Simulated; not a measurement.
Isolated molecules relaxed with PBE0-D4/def2-TZVP; ΔE leaves out vibrations. CCSD(T)/CBS is the MP2 limit (def2-TZVPP, def2-QZVPP) plus CCSD(T) − MP2 in def2-TZVPP, frozen cores. DFT in def2-TZVPP. One conformer a species, not always the lowest.

Consider the substitution at a C–C bond: `FC[C@@H](F)[C@H](F)CF` + `OB[SiH3]` → `FCOB[SiH3]` + `FCC(F)CF`.

```tsv
level	ΔE (eV)
r2SCANh	0.33
SCS-MP2/def2-TZVPP	0.34
```

Task: What does CCSD(T)/CBS give? (Best estimate.)

Result: The calculation gave: +0.36 eV. The listed levels differ from it by -0.03, -0.02 eV.

Largest T1 diagnostic among the species: 0.014.

Leaving LDA and LC-ωPBE aside and taking each functional with its dispersion term where it has one, the values, not all of them listed here, spread over 0.07 eV, from BLYP-D4 to ωB97M-V. In def2-TZVPP, CCSD(T) changes the Hartree–Fock value by +0.09 eV (the triples alone add +0.00 eV) and MP2 changes it by +0.12 eV.

CCSD(T)/CBS has its own doubt, a few kJ/mol and more with outer-core shells, so smaller differences from it don't rank the levels.

Wall-clock times of runs on species here: PBE0-D4/def2-TZVP vibrational analysis (3 runs), 57 s to 2.7 min each. They ran on 2 to 4 threads of various AMD EPYC and Arm Neoverse processors. Shared hosts; development build.
